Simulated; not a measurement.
Reactions of CH6BFSi (`CB(F)[SiH3]`).

Calculated with an electronic-structure code (gas phase, PBE0-D4/def2-TZVP geometries, no zero-point term in ΔE). CCSD(T)/CBS is the MP2 limit (def2-TZVPP, def2-QZVPP) plus CCSD(T) − MP2 in def2-TZVPP, frozen cores. This one scheme is used for every species. Functionals use def2-TZVPP. Elements past krypton have def2 core potentials. For Br, In, Mg, Te outer-core shells are correlated without core-valence functions, which leaves a few kJ/mol of doubt a bond. Scalar relativity is left out up to krypton. Each species was taken in one conformer, which may not be the lowest.

```csv
reaction,B2PLYP (kJ/mol)
`CB(F)[SiH3]` + `C#C[SiH3]` → `C#C[SiH2]B(C)F` + SiH₄,-3
`CB(F)[SiH3]` + `C=CNC` → `C=CN(C)[SiH3]` + `CBF`,-81
`CB(F)[SiH3]` + `[CH3][Al]([OH])[OH]` → `[CH3][Al]([OH])[O][SiH3]` + `CBF`,-143
`CB(F)[SiH3]` + H₂ → `FB[SiH3]` + CH₄,-15
`CB(F)[SiH3]` + `BNC` → `BN(C)B(C)F` + SiH₄,-117
`CB(F)[SiH3]` + HBr → `FB([SiH3])Br` + CH₄,-87
`CB(F)[SiH3]` + `[OH][Mg][N]([SiH3])[SiH3]` → `[SiH3][O][Mg][N]([SiH3])[SiH3]` + `CBF`,-152
`CB(F)[SiH3]` + `[CH3][In]([NH2])[OH]` → `[CH3][In]([NH2])[O][SiH3]` + `CBF`,-142
`CB(F)[SiH3]` + `NN[SiH3]` → `NN([SiH3])[SiH3]` + `CBF`,-82
`CB(F)[SiH3]` + `O=C[TeH]` → `O=C[Te][SiH3]` + `CBF`,-86
```

**Question.** Give the CCSD(T)/CBS values in the same order. (Best estimate.)

**Answer.** The program gave: -3, -84, -138, -10, -120, -87, -152, -140, -83, -89 kJ/mol.

Largest T1 diagnostic: 0.016, for `O=C[TeH]`.

Wall-clock times of runs on species here (2 to 15 atoms): PBE0-D4/def2-TZVPP single point (24 runs), 0.05 to 3.7 s each on 2 to 4 threads, plus one NVIDIA H100 GPU for 2 of the runs; PBE0-D4/def2-TZVP vibrational analysis (22 runs), 0.15 s to 4.3 min each on 2 to 4 threads, plus one NVIDIA H100 GPU for 2 of the runs. They ran on various AMD EPYC, Arm Neoverse and Intel Xeon processors (where recorded). Some hosts and some GPUs were shared, and the program was a development build.
